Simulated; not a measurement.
**Abstraction of H: SiH(CH3)F2 + BH(OH) → Si(CH3)F2 + BH2(OH)**

Species: SiH(CH3)F2, singlet; BH(OH), doublet; Si(CH3)F2, doublet; BH2(OH), singlet. A radical takes H: the energy is the difference in strength between the Si–H bond broken and the B–H bond made.

Shapes, held fixed at every level: PBE0-D4/def2-TZVP. Flexible molecules stand in one conformer, not always the lowest. Programs: an electronic-structure code. The zero-point and thermal change to 298 K, harmonic and unscaled (PBE0-D4/def2-TZVP), is +5.3 kJ/mol.

(1) Estimate ΔH(298 K) of this reaction.

## Answers

(1) The highest level, CCSD(T)/CBS estimate, gives ΔH(298 K) = -25.8 kJ/mol; the levels span -29.3 to -15.6. The column of differences is taken from that level and isn't an error. No measured value is set beside it here. Open shells run unrestricted unless RO is named. The CBS estimate extrapolates MP2 from def2-TZVPP and def2-QZVPP and adds CCSD(T) − MP2 in the triple-zeta set, cores frozen. Core time is wall time times threads, on shared x86 and Arm servers, and rough.

```tsv
level	kind	ΔH(298 K) (kJ/mol)	less CCSD(T)/CBS estimate	core time (sum over the molecules)
HF/def2-TZVPP	Hartree–Fock	-15.6	+10.2	–
BHLYP-D4/def2-TZVPP	global hybrid	-25.2	+0.6	14 s
r2SCAN0-D4/def2-TZVPP	global hybrid	-24.1	+1.7	23 s
wB97M-V/def2-TZVPP	range-separated hybrid	-27.6	-1.8	46 s
B2PLYP/def2-TZVPP	double hybrid	-29.3	-3.5	20 s
CCSD(T)/def2-TZVPP	coupled cluster or CI	-25.0	+0.8	4.3 min
CCSD/def2-TZVPP	coupled cluster or CI	-23.7	+2.1	–
CCSD(T)/CBS estimate	coupled cluster or CI	-25.8	0.0	8.7 min
```

Time and hardware: 24 of the runs behind this (inputs of 4 to 8 atoms) took 0.66 s to 2.1 min of wall time each (median 4.1 s), on 2 threads of AMD EPYC 7R13 (where recorded), plus one NVIDIA H100 GPU for one of the runs. Some hosts and some GPUs were shared, so the times are rough. The program was a development build.
